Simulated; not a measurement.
The einsteinium anion Es- inside a hard spherical wall (all orbitals vanish at R), configuration held at [Rn] 5f12 7s2 and not refilled when levels cross. All-electron calculation, scalar-relativistic Kohn-Sham, r2SCAN, spin-polarised, spherical densities, finite nucleus; open shells are filled with parallel spins first (spin-orbit coupling, left out, can overturn this in heavy ions); meta-GGA in the generalised Kohn-Sham scheme; Fermi nuclear charge, rms radius 5.85 fm (estimated from 0.836 A^(1/3) + 0.57 fm). Program: a radial shooting solver on a logarithmic mesh with Libxc functionals. Eigenvalues in eV for spin up, with the zero of energy where the potential of the charges vanishes at infinity; a dash marks a level that is unbound or too diffuse for the functional's potential to be trusted. A positive occupied level is held by the wall or, in an anion where self-interaction has pushed it up, behind a barrier. The pressure on the wall is -dE/dV.

[
 {"R (bohr)": "15", "E (hartree)": "-33798.5628", "kinetic (hartree)": "41075.587", "e(6s)": "-52.628", "e(6p)": "-19.036", "e(7s)": "0.345", "e(5f)": "2.116", "e(7p, empty)": "-", "e(6d, empty)": "-", "pressure (GPa)": "0.0308"},
 {"R (bohr)": "12", "E (hartree)": "-33798.5529", "kinetic (hartree)": "41075.551", "e(6s)": "-51.411", "e(6p)": "-17.927", "e(7s)": "0.883", "e(5f)": "3.353", "e(7p, empty)": "-", "e(6d, empty)": "-", "pressure (GPa)": "0.0713"},
 {"R (bohr)": "7", "E (hartree)": "-33798.4512", "kinetic (hartree)": "41075.903", "e(6s)": "-48.018", "e(6p)": "-14.680", "e(7s)": "3.620", "e(5f)": "6.709", "e(7p, empty)": "7.714", "e(6d, empty)": "7.995", "pressure (GPa)": "3.22"},
 {"R (bohr)": "6", "E (hartree)": "-33798.3505", "kinetic (hartree)": "41076.250", "e(6s)": "-46.467", "e(6p)": "-13.229", "e(7s)": "5.527", "e(5f)": "8.250", "e(7p, empty)": "11.037", "e(6d, empty)": "9.897", "pressure (GPa)": "9.60"},
 {"R (bohr)": "4", "E (hartree)": "-33797.3927", "kinetic (hartree)": "41079.919", "e(6s)": "-39.165", "e(6p)": "-6.624", "e(7s)": "19.080", "e(5f)": "15.835", "e(7p, empty)": "32.953", "e(6d, empty)": "19.688", "pressure (GPa)": "189"},
 {"R (bohr)": "2.5", "E (hartree)": "-33788.4127", "kinetic (hartree)": "41114.882", "e(6s)": "-11.101", "e(6p)": "24.057", "e(7s)": "99.817", "e(5f)": "47.829", "e(7p, empty)": "139.45", "e(6d, empty)": "64.848", "pressure (GPa)": "6990"},
 {"R (bohr)": "1.5", "E (hartree)": "-33700.2806", "kinetic (hartree)": "41414.310", "e(6s)": "147.05", "e(6p)": "226.56", "e(7s)": "560.48", "e(5f)": "182.55", "e(7p, empty)": "667.79", "e(6d, empty)": "327.32", "pressure (GPa)": "290000"}
]

Run times: 7 timed runs behind this took 0.35 to 1.5 s of wall time each (median 0.44 s), on one thread (processor not recorded).
